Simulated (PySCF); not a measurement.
## Relativistic effects on the NMR shieldings of `[CH3][Au]<-[S-][P+](C)(C)C`, C4H12AuPS

Geometry (Å), atoms numbered from 1 in this order:
```xyz
19

Au    0.8415    1.4058   -1.6983
S     1.0358    1.6571    0.7297
P     0.0100   -0.0076    1.1348
C     0.7722   -1.5126    0.4737
C    -0.1016   -0.2432    2.9294
C    -1.6948    0.0130    0.5218
H     0.2026   -2.4057    0.7720
H     1.8019   -1.5762    0.8523
H     0.8081   -1.4240   -0.6218
H    -0.6603   -1.1593    3.1720
H     0.9147   -0.3063    3.3429
H    -0.6056    0.6283    3.3704
H    -1.6617    0.1045   -0.5739
H    -2.2048    0.8958    0.9317
H    -2.2273   -0.9044    0.8148
C     0.6944    1.2266   -3.7246
H    -0.3566    1.1431   -4.0463
H     1.2396    0.3407   -4.0895
H     1.1290    2.1179   -4.2066
```

Calculated values (PySCF integrals, density fitting): GIAO shieldings, PBE0/pcSseg-1 (x2c-TZVPall-2c with s functions decontracted on Au, pcSseg-1 with s functions decontracted on S, pcSseg-1 with s functions decontracted on P), no solvent, Gaussian nuclear model, PBE0-D3(BJ)/def2-SVP geometry.

Equivalent atoms are averaged.

Isotropic shieldings, SFX2C-1e:
```tsv
atoms	σ (ppm)
Au1	6827
S2	659.9
P3	298.9
C4/C5/C6	158.9
C16	189.7
H7/H8/H9/H10/H11/H12/H13/H14/H15	29.50
H17/H18/H19	31.05
```

Q: What does spin–orbit coupling add to each value?

A: 
| atoms | place against the nearest atom past Zn | spin change | σ, full (ppm) |
| --- | --- | --- | --- |
| Au1 | itself | +4184 | 11011 |
| S2 | bonded | +14.2 | 674.1 |
| P3 | 2 bonds away | +25.5 | 324.5 |
| C4/C5/C6 | 3 bonds away | +2.2 | 161.1 |
| C16 | bonded | +2.8 | 192.5 |
| H7/H8/H9/H10/H11/H12/H13/H14/H15 | 4 bonds away | +0.02 | 29.52 |
| H17/H18/H19 | 2 bonds away | -0.35 | 30.70 |

Spin change: spin–orbit X2C less spin-free X2C; at a heavy nucleus it also holds the spin-dependent field terms, which shield all compounds of the element alike (a few ppm at F already). Among H and C the largest spin change is at C16 (bonded): shielded by 2.8 ppm, so its chemical shift falls against a spin-free estimate.

Q: How much does spin–orbit coupling lower the total energy, and what happens to the HOMO–LUMO gap?

A: With screened-nuclear spin–orbit coupling the energy falls by 512.4 eV, nearly all of it in the cores of the heavy atoms; the gap goes from 6.19 to 6.10 eV.

Cost: of two timed runs behind this (inputs of 19 atoms), the shorter took 3.7 min of wall time and the longer 15 min, on one thread of Arm Neoverse V2. The hosts were shared with other jobs.
